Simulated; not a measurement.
Results of a calculation; reference values are marked as such.
Isoelectronic series with 79 electrons, all held in the configuration [Xe] 4f14 5d10 6s1, which need not be the ground one along the series. Level of theory: scalar-relativistic Kohn-Sham, PBE, spin-polarised, spherical densities, finite nucleus; open shells are filled with parallel spins first (spin-orbit coupling, left out, can overturn this in heavy ions); Fermi nuclear charge, rms radius of each element as measured or else 0.836 A^(1/3) + 0.57 fm (a radial shooting solver on a logarithmic mesh with Libxc functionals). Total energies (hartree) and orbital eigenvalues (eV) (* marks an orbital that is empty in some or all of the ions):

ion    E (hartree)   6s down*      6s up    5d down
Au     -19007.6256    -5.3622    -6.0761    -6.7039
Tl2+   -20239.7484   -24.8699   -25.7909   -32.9624
Bi4+   -21520.9022   -50.3412   -51.4075   -67.2443
At6+   -22852.0058   -80.7819   -81.9673  -108.0000
Fr8+   -24233.6622  -115.7799  -117.0703  -154.5547
Ac10+  -25667.8398  -155.1354  -156.5222  -206.5398
Pa12+  -27155.2005  -198.7398  -200.2172  -263.7301
Np14+  -28697.2274  -246.5450  -248.1092  -325.9759
Am16+  -30294.8152  -298.5335  -300.1814  -393.1746
Bk18+  -31951.7997  -354.7432  -356.4727  -465.2485
Es20+  -33667.8380  -415.1897  -416.9989  -542.1463
Md22+  -35445.6083  -479.9351  -481.8229  -623.8268
Lr24+  -37287.2049  -549.0501  -551.0153  -710.2604
Db26+  -39195.7629  -622.6332  -624.6749  -801.4239

Timing: 14 timed runs behind this took 0.41 to 0.5 s of wall time each (median 0.44 s), on one thread (processor not recorded).
